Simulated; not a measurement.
Q: These are the eigenvalues of the occupied orbitals of an atom or ion with whole-number occupations (hartree). All-electron calculation, scalar-relativistic Kohn-Sham, SCAN, spin-unpolarised, spherical densities, finite nucleus; meta-GGA in the generalised Kohn-Sham scheme; Fermi nuclear charge, rms radius of each element as measured or else 0.836 A^(1/3) + 0.57 fm. Program: a radial shooting solver on a logarithmic mesh with Libxc functionals.

1s: -3430.778
2s: -621.4834
2p: -530.3345
3s: -152.3734
3p: -126.2888
3d: -100.3986
4s: -36.72920
4p: -28.14629
4d: -18.41252
4f: -7.76956
5s: -7.73436
5p: -5.28083
5d: -2.49804
6s: -1.71448
6p: -1.17563

Which element is it, and in what charge state? The configuration may be excited.

A: Z = 84, polonium, charge +3: Po3+ in [Xe] 4f14 5d9 6s2 6p2. The list shows which subshells hold electrons but not how many an open one holds; the 1s level, -3430.8 hartree, gives Z - s = 82.8 by -(Z - s)^2/2, which with screening and relativity narrows Z to a few neighbours, and the depths of the outer levels then fix element, charge and occupations together.

The calculation behind this took 0.2 s of wall time on one thread (processor not recorded).
